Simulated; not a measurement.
Ru(ring)2: PBE-D4/def2-TZVP single points on relaxed structures, gas phase. Core potentials for Ru, no spin–orbit coupling. Binding counts from free atoms in the multiplicity of their measured ground term, without zero-point energy. Singlets are spin-restricted. Names give formal oxidation states. The structures are stationary points that may keep the symmetry of their start.

**Question.** Estimate the order by binding per atom (eV), lowest first.
A. Ru(C5H4SiH3)2 (C10H14RuSi2) (singlet)
B. Ru(C5H4NH2)2 (C10H12N2Ru) (singlet)
C. Ru(C5H4COMe)2 (C14H14O2Ru) (singlet)
D. Ru(P5)2 (P10Ru) (singlet)

**Answer.** D (3.89), A (4.68), B (4.94), C (5.14).

In full:

```json
{"species": "Ru(P5)2 (P10Ru)", "atoms": "11", "state": "singlet", "geometry": "PBE0-D4/def2-SVP", "HOMO (eV)": "-5.71", "LUMO (eV)": "-3.47", "gap (eV)": "2.24", "binding per atom (eV)": "3.89", "lowest of the spins relaxed": "–", "point group (within 0.1 Å)": "–"}
{"species": "Ru(C5H4NH2)2 (C10H12N2Ru)", "atoms": "25", "state": "singlet", "geometry": "PBE-D4/def2-SVP", "HOMO (eV)": "-3.90", "LUMO (eV)": "-0.33", "gap (eV)": "3.57", "binding per atom (eV)": "4.94", "lowest of the spins relaxed": "–", "point group (within 0.1 Å)": "C2h"}
{"species": "Ru(C5H4SiH3)2 (C10H14RuSi2)", "atoms": "27", "state": "singlet", "geometry": "PBE-D4/def2-SVP", "HOMO (eV)": "-4.92", "LUMO (eV)": "-1.18", "gap (eV)": "3.74", "binding per atom (eV)": "4.68", "lowest of the spins relaxed": "–", "point group (within 0.1 Å)": "C2"}
{"species": "Ru(C5H4COMe)2 (C14H14O2Ru)", "atoms": "31", "state": "singlet", "geometry": "PBE-D4/def2-SVP", "HOMO (eV)": "-5.22", "LUMO (eV)": "-2.35", "gap (eV)": "2.87", "binding per atom (eV)": "5.14", "lowest of the spins relaxed": "singlet, of singlet/triplet", "point group (within 0.1 Å)": "C2"}
```

The gap (eV) runs from 2.24 (Ru(P5)2) to 3.74 (Ru(C5H4SiH3)2).

Cost: 15 of the runs behind this (inputs of 11 to 31 atoms) needed 3.9 s to 2.3 min of wall time each (median 19 s), on 2 to 4 threads of various AMD EPYC, Arm Neoverse and Intel Xeon processors, plus one NVIDIA H100 GPU for 6 of the runs. Of these: PBE-D4/def2-TZVP single point (7 runs, 11 to 31 atoms), 4.7 to 19 s each on 2 to 4 threads, plus one NVIDIA H100 GPU for 4 of the runs; PBE0-D4/def2-SVP relaxation (11 atoms), 2.3 min on 4 threads. The times give a sense of scale, and aren't a controlled comparison. The hosts and some GPUs were shared, so the times are rough. The program was a development build.
